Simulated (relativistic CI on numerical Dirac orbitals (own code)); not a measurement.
**Radial parameters of Lr⁴¹⁺**

Method of calculation: Dirac-Coulomb-Breit CI, separate exchange-only KLI orbitals for each configuration, model QED (radiative potential, 1s self-energy scaled to tabulated hydrogen-like ionisation energies), unscaled Slater integrals (own radial code, finite nucleus).

Slater integrals F^k, G^k are unscaled and averaged over j, outside the closed core [Kr] 4d10; ζ comes from projecting the Hamiltonian with its Breit term on Σ l·s of the shell.

- 4f¹⁴5s5p: G^1(5s,5p) = 246060, ζ(5p) = 841310 cm⁻¹; <r>(5s) = 0.4921, <r^2>(5s) = 0.2703, <r>(5p) = 0.5328, <r^2>(5p) = 0.3184 (bohr units).
- 4f¹⁴5s5d: G^2(5s,5d) = 171400, ζ(5d) = 90382 cm⁻¹; <r>(5s) = 0.4921, <r^2>(5s) = 0.2703, <r>(5d) = 0.5697, <r^2>(5d) = 0.3656 (bohr units).
- 4f¹⁴5s5f: G^3(5s,5f) = 132890, ζ(5f) = 17184 cm⁻¹; <r>(5s) = 0.492, <r^2>(5s) = 0.2703, <r>(5f) = 0.5888, <r^2>(5f) = 0.3938 (bohr units).

Averages of the first 10 configurations, taken without configuration mixing, which lowers the lowest level and can move excited configurations by several eV; other configurations of the list can lie among them:

```json
{"Configuration": "4f¹⁴5s²", "Parity": "even", "States": "1", "Average energy above the lowest level (eV)": "1.1"}
{"Configuration": "4f¹⁴5s5p", "Parity": "odd", "States": "12", "Average energy above the lowest level (eV)": "192.4"}
{"Configuration": "4f¹⁴5s5d", "Parity": "even", "States": "20", "Average energy above the lowest level (eV)": "405.0"}
{"Configuration": "4f¹⁴5s5f", "Parity": "odd", "States": "28", "Average energy above the lowest level (eV)": "593.3"}
{"Configuration": "4f¹⁴5p5d", "Parity": "odd", "States": "60", "Average energy above the lowest level (eV)": "601.3"}
{"Configuration": "4f¹⁴5s5g", "Parity": "even", "States": "36", "Average energy above the lowest level (eV)": "758.8"}
{"Configuration": "4f¹³5s²5p", "Parity": "even", "States": "84", "Average energy above the lowest level (eV)": "483.4"}
{"Configuration": "4f¹³5s²5d", "Parity": "odd", "States": "140", "Average energy above the lowest level (eV)": "699.7"}
{"Configuration": "4f¹⁴5p²", "Parity": "even", "States": "15", "Average energy above the lowest level (eV)": "392.3"}
{"Configuration": "4f¹³5p³", "Parity": "even", "States": "280", "Average energy above the lowest level (eV)": "883.7"}
```

Cost: the calculation behind this needed 4.5 s of wall time on one thread of Arm Neoverse N1. The host was shared, so the time is rough.
